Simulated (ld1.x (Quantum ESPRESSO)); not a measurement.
**nitrogen (N) ultrasoft: all-electron and pseudo phase curves**

```json
{
 "Element": "N (Z = 7)",
 "Generator": "ld1.x (Quantum ESPRESSO) 7.5",
 "Type": "ultrasoft",
 "Functional": "PBEsol",
 "Relativity": "scalar-relativistic",
 "Frozen core": "[He]",
 "Valence charge": "5",
 "Reference configuration": "2s2 2p3",
 "Partial waves": "2s (bound): rcut 1.00, rcutus 1.20 bohr; 2s channel at -1 Ry: rcut 1.00, rcutus 1.20 bohr; 2p (bound): rcut 2.55, rcutus 2.80 bohr; 2p channel at -0.05 Ry: rcut 2.55, rcutus 2.80 bohr",
 "Local potential": "all-electron potential smoothed inside 1.60 bohr (lloc = -1)",
 "Core correction": "a·sin(br)/r model core inside 0.70 bohr",
 "Augmentation charge": "PSQ, radius 0.85 bohr"
}
```

The phase is arctan(r·u′/u) with u = r·R(r), unwrapped; energies in Ry, scanned from -3 to 5 Ry. A pole is an energy at which the radial function vanishes at the test radius. The pseudo phase is shifted by a multiple of π to meet the all-electron one at the reference energy, and phase errors are pseudo minus all-electron; the curves can meet again beyond the range given. Levels narrower than the energy grid can be missing from the lists of poles.

| channel | radius (bohr) | reference energy (Ry) | poles, all-electron | poles, pseudo | unbroken range about the reference energy with phases within 0.05 rad | phase error 1 Ry above the reference energy (rad) |
| --- | --- | --- | --- | --- | --- | --- |
| s | 3.04 | -1.36 | -1.28, 2.69 | -1.28, 2.69 | the whole range | -0.000 |
| p | 3.04 | -0.52 | -0.38, 2.93 | -0.38, 1.76 | below 0.6 | -0.016 |

Phases in the p channel:

| E (Ry) | all-electron | pseudo |
| --- | --- | --- |
| -3.00 | 1.377 | 1.374 |
| -2.52 | 1.358 | 1.355 |
| -2.04 | 1.332 | 1.328 |
| -1.56 | 1.289 | 1.286 |
| -1.08 | 1.197 | 1.194 |
| -0.60 | -0.086 | -0.088 |
| -0.12 | -1.787 | -1.787 |
| 0.36 | -2.005 | -2.011 |
| 0.84 | -2.502 | -2.720 |
| 1.32 | -3.873 | -4.378 |
| 1.80 | -4.426 | -4.731 |
| 2.28 | -4.599 | -4.912 |
| 2.76 | -4.688 | -5.142 |
| 3.24 | -4.752 | -5.701 |
| 3.72 | -4.813 | -6.830 |
| 4.20 | -4.889 | -7.357 |
| 4.68 | -5.027 | -7.546 |

Timing: the run behind this took 1.1 s of wall time on one thread (processor not recorded).
